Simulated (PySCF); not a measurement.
Cartesian coordinates in Å; atom numbers follow the order of the lines, from 1:
```xyz
13

Rh    0.0190   -0.0011   -0.6247
Si   -0.0163   -0.0180    1.7507
Cl    0.9167   -1.6755    2.5553
Cl    0.9197    1.6269    2.5767
Cl   -1.9437   -0.0202    2.4948
C     0.0350    0.0119   -2.5885
O     0.0407    0.0190   -3.7227
C     1.9573    0.0020   -0.4393
O     3.0911    0.0082   -0.3550
C    -0.9574    1.6726   -0.4399
O    -1.5310    2.6493   -0.3410
C    -0.9615   -1.6757   -0.4642
O    -1.5390   -2.6515   -0.3799
```

Geometry: PBE0-D3(BJ)/def2-SVP; GIAO absolute shieldings from PySCF 2.14.0 with density-fitted response routines, gas phase, scalar relativity only through the core potential, averaged over equivalent atoms.

At PBE0/pcSseg-1 (def2-TZVP on Rh) (272 basis functions, 99 s wall time on 1 thread of an Arm Neoverse V2, shared host):
```tsv
atoms	σ (ppm)
Si2	259.4
Cl3/Cl4/Cl5	675.2
C6/C8/C10/C12	-24.4
O7/O9/O11/O13	-95.8
```

Estimate the result of repeating the calculation with B3LYP/pcSseg-1 (def2-TZVP on Rh).

## Answers


```json
{"atoms": "Si2", "σ at B3LYP/pcSseg-1 (def2-TZVP on Rh)": "240.1", "change": "-19.3"}
{"atoms": "Cl3/Cl4/Cl5", "σ at B3LYP/pcSseg-1 (def2-TZVP on Rh)": "657.5", "change": "-17.7"}
{"atoms": "C6/C8/C10/C12", "σ at B3LYP/pcSseg-1 (def2-TZVP on Rh)": "-29.3", "change": "-4.9"}
{"atoms": "O7/O9/O11/O13", "σ at B3LYP/pcSseg-1 (def2-TZVP on Rh)": "-97.2", "change": "-1.4"}
```

The largest change is at Si2 (silicon bonded to 3 Cl, Rh). Cost: 272 basis functions, 79 s wall time on 1 thread of an Arm Neoverse V2, shared host.

Rh is described by an effective core potential, so it has no shielding of its own here; spin–orbit effects on the atoms bonded to it, which can be large, are absent, and the values of these neighbours are rough. The averaged O atoms aren't alike in the static structure (σ from -114 to -90 ppm); the average presumes fast exchange among these sites.
